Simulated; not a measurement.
Reactions of C$_{2}$H$_{8}$AlFSi, SMILES `C[SiH]([AlH2])CF`.

Program: an electronic-structure code. Geometries: PBE0-D4/def2-TZVP. ΔE: electronic, gas phase. CCSD(T)/CBS is the MP2 limit (def2-TZVPP, def2-QZVPP) plus CCSD(T) − MP2 in def2-TZVPP, frozen cores. This one scheme is used for every species. Double bonds are as drawn, so ΔE can hold a change between cis and trans. DFT in def2-TZVPP. Elements past krypton have def2 core potentials. For Ga, I, Sb outer-core shells are correlated without core-valence functions, which leaves a few kJ/mol of doubt a bond. Scalar relativity is left out up to krypton. Each species was taken in one conformer, which may not be the lowest. Close contacts that the SMILES don't draw, and that count in the energies: H···Al 1.91 Å in `F/[C]([GaH2])=[CH]/[AlH2]`; H···Al 2.00 Å in `C[SiH]([AlH2])N[SiH3]`.

```json
{"reaction": "`C[SiH]([AlH2])CF` + H–F → `C[SiH](F)CF` + `[AlH3]`", "ωB97M-V (kJ/mol)": "-153", "ωB97X-V (kJ/mol)": "-148", "PBE0-D4 (kJ/mol)": "-126"}
{"reaction": "`C[SiH]([AlH2])CF` + HI → `C[SiH](I)CF` + `[AlH3]`", "ωB97M-V (kJ/mol)": "-105", "ωB97X-V (kJ/mol)": "-98", "PBE0-D4 (kJ/mol)": "-92"}
{"reaction": "`C[SiH]([AlH2])CF` + HCl → `C[SiH]([AlH2])Cl` + `CF`", "ωB97M-V (kJ/mol)": "-118", "ωB97X-V (kJ/mol)": "-118", "PBE0-D4 (kJ/mol)": "-117"}
{"reaction": "`C[SiH]([AlH2])CF` + `C=[C](F)[GaH2]` → `F/[C]([GaH2])=[CH]/[AlH2]` + `C[SiH2]CF`", "ωB97M-V (kJ/mol)": "-48", "ωB97X-V (kJ/mol)": "-41", "PBE0-D4 (kJ/mol)": "-40"}
{"reaction": "`C[SiH]([AlH2])CF` + H₂ → `C[SiH2]CF` + `[AlH3]`", "ωB97M-V (kJ/mol)": "-29", "ωB97X-V (kJ/mol)": "-25", "PBE0-D4 (kJ/mol)": "-13"}
{"reaction": "`C[SiH]([AlH2])CF` + HCl → `C[SiH](Cl)CF` + `[AlH3]`", "ωB97M-V (kJ/mol)": "-117", "ωB97X-V (kJ/mol)": "-111", "PBE0-D4 (kJ/mol)": "-99"}
{"reaction": "`C[SiH]([AlH2])CF` + `[SbH3]` → `C[SiH]([AlH2])[SbH2]` + `CF`", "ωB97M-V (kJ/mol)": "-75", "ωB97X-V (kJ/mol)": "-70", "PBE0-D4 (kJ/mol)": "-90"}
{"reaction": "`C[SiH]([AlH2])CF` + `N[SiH3]` → `C[SiH]([AlH2])N[SiH3]` + `CF`", "ωB97M-V (kJ/mol)": "-90", "ωB97X-V (kJ/mol)": "-87", "PBE0-D4 (kJ/mol)": "-91"}
{"reaction": "`C[SiH]([AlH2])CF` + H–F → `FC[SiH](F)[AlH2]` + CH₄", "ωB97M-V (kJ/mol)": "-131", "ωB97X-V (kJ/mol)": "-132", "PBE0-D4 (kJ/mol)": "-121"}
{"reaction": "`C[SiH]([AlH2])CF` + `N=CS` → `[AlH2]/[N]=C\\S` + `C[SiH2]CF`", "ωB97M-V (kJ/mol)": "-103", "ωB97X-V (kJ/mol)": "-95", "PBE0-D4 (kJ/mol)": "-87"}
```

Q: Give the CCSD(T)/CBS values in the same order. (Estimate.)

A: the program gave: -141, -103, -120, -44, -21, -109, -87, -92, -126, -97 kJ/mol.

Largest T1 diagnostic: 0.015, for `[AlH2]/[N]=C\S`.

Wall times of runs on species here (2 to 15 atoms): PBE0-D4/def2-TZVPP single point (22 runs), 0.05 to 5.5 s each on 2 to 4 threads, plus one NVIDIA H100 GPU for one of the runs; CCSD(T)/def2-QZVPP single point (10 runs), 0.15 to 49 s each on 2 to 4 threads, plus one NVIDIA H100 GPU for one of the runs; CCSD(T)/def2-TZVPP single point (22 runs), 0.1 s to 8.8 min each on 2 to 4 threads, plus one NVIDIA H100 GPU for 2 of the runs; MP2/def2-QZVPP single point (12 runs), 2.8 to 37 s each on 2 to 4 threads, plus one NVIDIA H100 GPU for 2 of the runs. They ran on various AMD EPYC, Arm Neoverse and Intel Xeon processors (where recorded). Some hosts and some GPUs were shared with other jobs. The program was a development build.
